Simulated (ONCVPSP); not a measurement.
## silver: ONCV pseudisation with LDA (Perdew-Zunger), scalar-relativistic reference atom.

ONCVPSP 4.0.1 was run on this input:

```
# ATOM AND REFERENCE CONFIGURATION
# atsym  z   nc   nv     iexc    psfile
  Ag 47.00    6    3        3      upf
#
#   n    l    f
    1    0    2.00
    2    0    2.00
    2    1    6.00
    3    0    2.00
    3    1    6.00
    3    2   10.00
    4    0    2.00
    4    1    6.00
    4    2    9.50
#
# PSEUDOPOTENTIAL AND OPTIMIZATION
# lmax
    2
#
#   l,   rc,      ep,       ncon, nbas, qcut
    0    1.60    0.00    4    7    8.20
    1    1.15    0.00    4    7    8.00
    2    1.30    0.00    5    8    8.10
#
# LOCAL POTENTIAL
# lloc, lpopt,  rc(5),   dvloc0
    4    3    1.05    0.00
#
# VANDERBILT-KLEINMAN-BYLANDER PROJECTORs
# l, nproj, debl
    0    1    2.50
    1    2    2.30
    2    2    0.70
#
# MODEL CORE CHARGE
# icmod, fcfact, rcfact
    3    2.25    1.20
#
# LOG DERIVATIVE ANALYSIS
# epsh1, epsh2, depsh
   -6.00    5.00    0.04
#
# OUTPUT GRID
# rlmax, drl
    6.00    0.01
#
# TEST CONFIGURATIONS
# ncnf
    4
# nvcnf
#   n    l    f
    4
    4    0    2.00
    4    1    6.00
    4    2   10.00
    5    0    1.00
#
    3
    4    0    2.00
    4    1    6.00
    4    2   10.00
#
    3
    4    0    2.00
    4    1    6.00
    4    2    9.00
#
    5
    4    0    2.00
    4    1    6.00
    4    2    9.00
    5    0    1.00
    5    1    1.00
#
```

Command:

```bash
oncvpsp.x < Ag.dat > Ag.out
```

Resulting log (shortened: citation, most of the input echo, consistency checks and plot data are left out):

```
ONCVPSP  (Optimized Norm-Conservinng Vanderbilt PSeudopotential)
scalar-relativistic version 4.0.1

#   n    l    f        energy (Ha)
    1    0    2.00    -9.3028208E+02
    2    0    2.00    -1.3748078E+02
    2    1    6.00    -1.2345534E+02
    3    0    2.00    -2.5643286E+01
    3    1    6.00    -2.1036454E+01
    3    2   10.00    -1.3748215E+01
    4    0    2.00    -4.0518710E+00
    4    1    6.00    -2.7122280E+00
    4    2    9.50    -8.1991795E-01

Reference configufation results
  iterations    22
  all-electron total energy (Ha)   -5.31048441D+03

Begin loop to  construct optimized pseudo wave functions
and semi-local pseudopoentials for all angular momenta

Calculating optimized projector #   1

 for l=   0

    Fraction of norm inside rc  0.971239
    Optimizing pswf for qcut=   8.21 a_B^-1,  ecut=  33.71 Ha
    Residual kinetic energy error=  9.12D-07 Ha

    Energy error per electron        Cutoff
         Ha          eV             Ha
         0.01000     0.27211       16.26
         0.00100     0.02721       22.42
         0.00010     0.00272       26.81
         0.00001     0.00027       30.14

WARNING wellstate: negative energy specified for n= 5 l=  1
WARNING scattering state with energy  0.25000000
WARNING will be used for the first projector

   Wellstate for l =  1  n =  6
     eigenvalue =   0.2500
     asymptotic potential =   0.7500
     half-point radius =  5.4602

Calculating optimized projector #   1

 for l=   1

    Fraction of norm inside rc  0.703711
    Optimizing pswf for qcut=   7.99 a_B^-1,  ecut=  31.95 Ha
    Residual kinetic energy error=  2.52D-03 Ha

    Energy error per electron        Cutoff
         Ha          eV             Ha
         0.01000     0.27211       22.32
         0.00100     0.02721       56.35
         0.00010     0.00272      108.03
         0.00001     0.00027      145.12

Calculating optimized projector #   2

 for l=   1

    Fraction of norm inside rc  0.025351
    Optimizing pswf for qcut=   7.99 a_B^-1,  ecut=  31.95 Ha
    Residual kinetic energy error=  3.32D-04 Ha

    Energy error per electron        Cutoff
         Ha          eV             Ha
         0.01000     0.27211       10.89
         0.00100     0.02721       24.86
         0.00010     0.00272       39.70
         0.00001     0.00027       97.34

WARNING wellstate: negative energy specified for n= 5 l=  2
WARNING scattering state with energy  0.25000000
WARNING will be used for the first projector

   Wellstate for l =  2  n =  5
     eigenvalue =   0.2500
     asymptotic potential =   0.7500
     half-point radius =  3.6117

Calculating optimized projector #   1

 for l=   2

    Fraction of norm inside rc  0.547782
    Optimizing pswf for qcut=   8.11 a_B^-1,  ecut=  32.87 Ha
    Residual kinetic energy error=  1.15D-03 Ha

    Energy error per electron        Cutoff
         Ha          eV             Ha
         0.01000     0.27211       25.96
         0.00100     0.02721       33.46
         0.00010     0.00272       91.56
         0.00001     0.00027      120.66

Calculating optimized projector #   2

 for l=   2

    Fraction of norm inside rc  0.090894
    Optimizing pswf for qcut=   8.11 a_B^-1,  ecut=  32.87 Ha
    Residual kinetic energy error=  3.98D-04 Ha

    Energy error per electron        Cutoff
         Ha          eV             Ha
         0.01000     0.27211       21.91
         0.00100     0.02721       30.04
         0.00010     0.00272       37.26
         0.00001     0.00027       62.93

Construct Vanderbilt / Kleinmman-Bylander projectors

B matrix Hermiticity error, ll=   1
   1   2   -3.0559E-04

  Orthonormal projector coefficients  9.4031E+00  2.4549E+00

B matrix Hermiticity error, ll=   2
   1   2    1.2126E-04

  Orthonormal projector coefficients  3.6418E+00  9.3240E-01

Model core correction analysis
  based on d2Exc/dn_idn_j

d2excae - all-electron derivatives

   -3.126605D-02   -2.848253D-02   -1.924639D-02
   -2.848263D-02   -2.692638D-02   -1.980878D-02
   -1.924655D-02   -1.980886D-02   -1.930345D-02

d2excps - pseudofunction derivatives with no core correction

   -4.373840D-02   -3.376872D-02   -2.121327D-02
   -3.376950D-02   -3.142578D-02   -2.238189D-02
   -2.121366D-02   -2.238204D-02   -2.083847D-02

rms 2nd derivative error    5.323278E-03

rmatch, rhocmatch    0.6078   26.7566

Teter function model core charge with specified parameters

d2excps - pseudofunction derivatives with core correction

   -3.556071D-02   -3.062577D-02   -2.009183D-02
   -3.062587D-02   -2.979692D-02   -2.171175D-02
   -2.009199D-02   -2.171186D-02   -2.054021D-02

rms 2nd derivative error    2.262569E-03

Pseudoatom total energy -146.654053

Diagnostic tests using Vanderbilt-Kleinman-Bylander pseudopotentials
  1 or more projectors used as specified by nproj input data

   l    rcore       rmatch      e in        delta e   norm test  slope test

   0   1.6019454   1.6505840  -4.0518710   0.0000030   1.0000103   0.9999896

   1   1.1528128   1.1878147  -2.7122280  -0.0000303   1.0001939   1.0002317
   1   1.1528128   1.1878147   0.2500000   0.0000162   1.0005076   1.0005076

   2   1.3071228   1.3468098  -0.8199180   0.0000102   1.0001228   1.0001593
   2   1.3071228   1.3468098   0.2500000   0.0000262   1.0002827   1.0002827

 Testing for bound ghosts
   n   l    E NL Schr. Eq   E Basis Diag.   E Cutoff

   1   0       -4.051868       -4.051843     50.36

   2   1       -2.712258       -2.711942    167.39

   3   2       -0.819908       -0.813803    201.38

 Testing for highly-localized positive-energy ghosts
       l    <radius>/rc     E Basis Diag.   E Cutoff

Test configuration 0

   n   l     f        eae           eps        diff
   1   0  2.0000 -930.28207751
   2   0  2.0000 -137.48077852
   2   1  6.0000 -123.45533929
   3   0  2.0000  -25.64328650
   3   1  6.0000  -21.03645411
   3   2 10.0000  -13.74821493
   4   0  2.0000   -4.05187103   -4.05186805    2.99D-06
   4   1  6.0000   -2.71222802   -2.71225829   -3.03D-05
   4   2  9.5000   -0.81991795   -0.81990772    1.02D-05

    Total energies and differences
      AE_ref= -5.31048441D+03  AE_tst= -5.31048441D+03  dif=  0.00D+00
      PS_ref= -1.46654053D+02  PS_tst= -1.46654053D+02  dif=  1.14D-12
      PSP excitation error= -1.14D-12

Test configuration 1

psatom: WARNING lschvkbb convergence error n,l,iter=   2   0   2
ea(ii),et,emin,emax -4.272471E-01 -4.699718E-01 -4.699718E-01 -4.699718E-01
run_config: WARNING for fully non-local PS atom, stg. 2
 WARNING no output for configuration 2

Test configuration 2

   n   l     f        eae           eps        diff
   1   0  2.0000 -930.02499007
   2   0  2.0000 -137.22185259
   2   1  6.0000 -123.19657043
   3   0  2.0000  -25.38514729
   3   1  6.0000  -20.77831649
   3   2 10.0000  -13.48987335
   4   0  2.0000   -3.79863167   -3.79871545   -8.38D-05
   4   1  6.0000   -2.46165525   -2.46175829   -1.03D-04
   4   2 10.0000   -0.58502069   -0.58501023    1.05D-05

    Total energies and differences
      AE_ref= -5.31048441D+03  AE_tst= -5.31083489D+03  dif= -3.50D-01
      PS_ref= -1.46654053D+02  PS_tst= -1.47004555D+02  dif= -3.51D-01
      PSP excitation error=  2.24D-05

Test configuration 3

   n   l     f        eae           eps        diff
   1   0  2.0000 -930.56067985
   2   0  2.0000 -137.76167602
   2   1  6.0000 -123.73606311
   3   0  2.0000  -25.92254225
   3   1  6.0000  -21.31570950
   3   2 10.0000  -14.02780085
   4   0  2.0000   -4.32349832   -4.32345615    4.22D-05
   4   1  6.0000   -2.98047533   -2.98038487    9.05D-05
   4   2  9.0000   -1.07115007   -1.07110560    4.45D-05

    Total energies and differences
      AE_ref= -5.31048441D+03  AE_tst= -5.31001233D+03  dif=  4.72D-01
      PS_ref= -1.46654053D+02  PS_tst= -1.46181938D+02  dif=  4.72D-01
      PSP excitation error= -3.41D-05

Test configuration 4

psatom: WARNING lschvkbb convergence error n,l,iter=   2   0   2
ea(ii),et,emin,emax -7.766246E-01 -8.542870E-01 -8.542870E-01 -8.542870E-01
run_config: WARNING for fully non-local PS atom, stg. 2
 WARNING no output for configuration 5
```

The run took about 2.3 s on one core of a shared server CPU.
